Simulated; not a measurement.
A set of 12 reactions (group exchange), with CCSD(T)/CBS values in kJ/mol:

| reaction | ΔE |
| --- | --- |
| `C#CSB[SiH2]C` + `C#CCO` → `C#CB[SiH2]C` + `C#CSCO` | 20.6 |
| `CB([SiH3])[SiH3]` + `[AlH3]` → `[AlH2][B]([SiH3])[SiH3]` + CH₄ | -5.7 |
| `Cl[Si](Cl)(Cl)[SeH]` + `C=CCl` → `C=C(Cl)[SeH]` + `Cl[SiH](Cl)Cl` | 104.4 |
| `[SiH3][SiH2][SiH2][GeH2][SiH2][GeH3]` + `[SiH3][SiH3]` → `[SiH3][SiH2][SiH2][GeH3]` + `[SiH3][SiH2][SiH2][GeH3]` | 19.4 |
| `FCSC[SiH3]` + `CSS[SiH3]` → `CSS[SiH2][SiH3]` + `CSCF` | -10.7 |
| `CS[SiH](N)O` + `OC(F)[SiH3]` → `CS[SiH](N)[SiH3]` + `OC(O)F` | 105.5 |
| `C[SiH](C)[AlH2]` + `CN(C)CCCN` → `NCC[CH2][AlH2]` + `CN(C)[SiH](C)C` | -95.6 |
| `[CH3][SbH][NH2]` + CH₃OH → `[CH3][SbH][CH2]O` + NH₃ | 13.6 |
| `CC(S)N[SiH3]` + `CCC` → `CC(C)C(C)S` + `N[SiH3]` | -26.9 |
| `CC[Se][SiH3]` + `C[Se]CC#N` → `C[Se][Se][SiH3]` + `CCCC#N` | -69.5 |
| `OC(S)(S)[SeH]` + `N[SiH2][SiH3]` → `N[SiH]([SiH3])[SeH]` + `OC(S)S` | -126.6 |
| `[CH3][AlH][SnH3]` + `BS` → `[CH3][AlH][BH]S` + `[SnH4]` | 72.5 |

Gas-phase electronic energies from the program, PBE0-D4/def2-TZVP geometries. CCSD(T)/CBS is the MP2 limit (def2-TZVPP, def2-QZVPP) plus CCSD(T) − MP2 in def2-TZVPP, frozen cores. This one scheme is used for every species. Functionals use def2-TZVPP. B3LYP here is the variant with VWN-RPA as its local correlation; programs differ in this. Elements past krypton have def2 core potentials. For Ge, Sb, Se, Sn outer-core shells are correlated without core-valence functions, which leaves a few kJ/mol of doubt a bond. Scalar relativity is left out up to krypton. Each species was taken in one conformer, which may not be the lowest.

Task: Give the mean, mean absolute and largest difference (level minus CCSD(T)/CBS, kJ/mol) for: PBE-D4, r2SCAN-D4, PBE0-D4, B3LYP-D4, ωB97X-V, ωB97M-V, PBE, PBE0, HF/def2-TZVPP, MP2/def2-TZVPP, SCS-MP2/def2-TZVPP, CCSD/def2-TZVPP, CCSD(T)/def2-TZVPP, MP2/def2-QZVPP. (Estimate.)

Result: Computed: 
```
             level  mean  mean absolute  largest
            PBE-D4  -2.1            8.3    -23.8
         r2SCAN-D4  -2.2            4.3    -10.3
           PBE0-D4  -2.1            7.3    -22.3
          B3LYP-D4  -1.7            4.8    -20.1
           ωB97X-V  -0.7            4.0     -8.1
           ωB97M-V  -0.1            3.0     -9.0
               PBE  -2.7            8.3    -20.8
              PBE0  -2.6            7.3    -19.4
     HF/def2-TZVPP  -5.1           13.7    -71.9
    MP2/def2-TZVPP   3.6            6.0     25.3
SCS-MP2/def2-TZVPP   2.4            4.6     -8.2
   CCSD/def2-TZVPP  -0.9            3.7    -11.0
CCSD(T)/def2-TZVPP   0.0            3.1     -6.4
    MP2/def2-QZVPP   3.6            6.2     24.4
```

The largest T1 diagnostic in the set is 0.015, for `BS` (customary mark 0.02).

CCSD(T)/CBS is a level of theory with its own doubt, and the functionals carry their triple-zeta basis error, so these figures describe this set and don't rank the functionals.

Wall-clock times of runs on species here (4 to 21 atoms): PBE-D4/def2-TZVPP single point (47 runs), 0.3 to 14 s each on 2 to 8 threads, plus one NVIDIA H100 GPU for 6 of the runs; B3LYP-D4/def2-TZVPP single point (47 runs), 0.4 to 24 s each on 2 to 8 threads, plus one NVIDIA H100 GPU for 6 of the runs; wB97X-V/def2-TZVPP single point (47 runs), 0.75 to 25 s each on 2 to 8 threads, plus one NVIDIA H100 GPU for 6 of the runs; wB97M-V/def2-TZVPP single point (47 runs), 0.9 to 33 s each on 2 to 8 threads, plus one NVIDIA H100 GPU for 6 of the runs; PBE0-D4/def2-TZVP relaxation (47 runs), 0.85 s to 4.4 min each on 2 to 8 threads, plus one NVIDIA H100 GPU for 6 of the runs; PBE0-D4/def2-TZVP vibrational analysis (32 runs), 1.7 s to 8.5 min each on 2 to 8 threads, plus one NVIDIA H100 GPU for one of the runs. They ran on various AMD EPYC, Arm Neoverse and Intel Xeon processors (where recorded). Some hosts and some GPUs were shared, and the program was a development build.
